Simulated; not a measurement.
Results of a calculation; reference values are marked as such.
Excited configurations of the radon ion Rn+: one electron is placed in a higher orbital outside [Hg] 6p4. The ground configuration is [Hg] 6p5. Code: a radial shooting solver on a logarithmic mesh with Libxc functionals. Model: Dirac Kohn-Sham, LDA (Slater exchange, Perdew-Wang correlation), spin-unpolarised, spherical densities, finite nucleus; open shells fill j = l - 1/2 first; Fermi nuclear charge, rms radius 5.6915 fm. Excitation = E - E(ground); binding = E(ion) - E, where the ion is the core of charge +2; n* = 2/sqrt(2 binding) in atomic units, and the quantum defect is n - n*.

| outer orbital | excitation (eV) | binding (eV) | n* | quantum defect | eigenvalue (eV) | <r> (bohr) |
|---|---|---|---|---|---|---|
| 6d3/2 | 11.262 | 8.015 | 2.606 | 3.394 | -5.354 | 3.993 |
| 6f5/2 | 16.339 | 2.938 | 4.304 | 1.696 | -2.099 | 11.17 |
| 7s1/2 | 9.746 | 9.532 | 2.389 | 4.611 | -7.346 | 4.579 |
| 7p1/2 | 12.099 | 7.178 | 2.754 | 4.246 | -5.457 | 5.547 |
| 7f5/2 | 17.230 | 2.047 | 5.156 | 1.844 | -1.576 | 17.78 |

The Delta-SCF ionisation energy is 19.277 eV (NIST Atomic Spectra Database: 19.0 eV, theoretical). Self-interaction in the functional shifts the binding energies and quantum defects, so they are the method's values and not measured ones. Spin polarisation and multiplet splitting are left out, so open shells lie too high by an amount that depends on their filling.

Beside tabulated values, note that spin-unpolarised runs miss the spin-polarisation part of the exchange energy of open shells.

Time and hardware: 7 timed runs behind this needed 0.22 to 0.28 s of wall time each (median 0.25 s), on one thread (processor not recorded).
